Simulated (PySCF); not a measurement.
Geometry:
```tsv
atom	x (Å)	y (Å)	z (Å)
Ru1	0.312	0.370	-0.107
C2	-0.660	0.544	1.939
C3	0.467	1.436	1.920
C4	1.631	0.657	1.733
C5	1.239	-0.723	1.645
C6	-0.171	-0.782	1.804
H7	-1.699	0.830	2.089
H8	0.427	2.519	2.022
H9	2.651	1.034	1.672
H10	1.901	-1.577	1.513
H11	-0.772	-1.689	1.766
C12	1.618	0.330	-1.425
O13	2.442	0.318	-2.223
C14	-0.654	1.640	-1.049
O15	-1.234	2.474	-1.586
C16	-0.526	-1.230	-1.133
C17	-1.554	-1.001	-2.218
O18	-0.186	-2.346	-0.833
H19	-1.876	-1.963	-2.643
H20	-2.419	-0.461	-1.806
H21	-1.124	-0.366	-3.008
```

Geometry: PBE0-D3(BJ)/def2-SVP; GIAO shifts from PySCF 2.14.0 with density-fitted response routines, gas phase, scalar relativity only through the core potential, averaged over equivalent atoms.

At PBE0/pcSseg-1 (def2-TZVP on Ru) (284 basis functions):
```tsv
atoms	δ (ppm)
C16	246.7
C12/C14	225.1
C2/C3/C4/C5/C6	94.5
C17	52.6
H7/H8/H9/H10/H11	5.09
H19/H20/H21	2.52
O18	796.8
O13/O15	410.0
```

Chemical shifts δ = σref − σ; ¹³C (184.41 ppm), ¹H (31.27 ppm) against TMS; ¹⁷O (334.56 ppm) vs H2O, all at this level.

Problem. Estimate the result of repeating the calculation with B3LYP/pcSseg-1 (def2-TZVP on Ru).

Solution. 
```json
{"atoms": "C16", "δ at B3LYP/pcSseg-1 (def2-TZVP on Ru)": "250.5", "change": "+3.8"}
{"atoms": "C12/C14", "δ at B3LYP/pcSseg-1 (def2-TZVP on Ru)": "225.3", "change": "+0.2"}
{"atoms": "C2/C3/C4/C5/C6", "δ at B3LYP/pcSseg-1 (def2-TZVP on Ru)": "95.4", "change": "+0.9"}
{"atoms": "C17", "δ at B3LYP/pcSseg-1 (def2-TZVP on Ru)": "52.7", "change": "+0.1"}
{"atoms": "H7/H8/H9/H10/H11", "δ at B3LYP/pcSseg-1 (def2-TZVP on Ru)": "5.02", "change": "-0.07"}
{"atoms": "H19/H20/H21", "δ at B3LYP/pcSseg-1 (def2-TZVP on Ru)": "2.48", "change": "-0.04"}
{"atoms": "O18", "δ at B3LYP/pcSseg-1 (def2-TZVP on Ru)": "794.4", "change": "-2.4"}
{"atoms": "O13/O15", "δ at B3LYP/pcSseg-1 (def2-TZVP on Ru)": "411.4", "change": "+1.4"}
```

Shifts are taken against calculated references (same method and geometry level): ¹³C (σref 179.24) and ¹H (σref 31.38) vs TMS; H2O for ¹⁷O (σref 334.04).

The largest change is at C16 (carbon bonded to C, O, Ru). Cost: 284 basis functions. The order of the carbon signals is the same at both levels.

Ru is described by an effective core potential, so it has no shielding of its own here; spin–orbit effects on the atoms bonded to it, which can be large, are absent, and the values of these neighbours are rough. The averaged C atoms aren't alike in the static structure (σ from 71 to 99 ppm); the average presumes fast exchange among these sites. Unscaled 17O shifts of doubly bonded oxygen tend to come out too high, by tens of ppm or more. Experimental scales use liquid or dissolved standards, which lie at an offset from isolated H2O (liquid H2O: subtract about 36 ppm).

Wall time of the runs with 21 atoms in the input: B3LYP/pcSseg-1 Ru:def2-TZVP NMR shielding, 43 s; PBE0/pcSseg-1 Ru:def2-TZVP NMR shielding, 59 s. They ran on 2 threads of Intel Xeon 6975P-C. This isn't a like-for-like benchmark. The hosts were shared with other jobs.
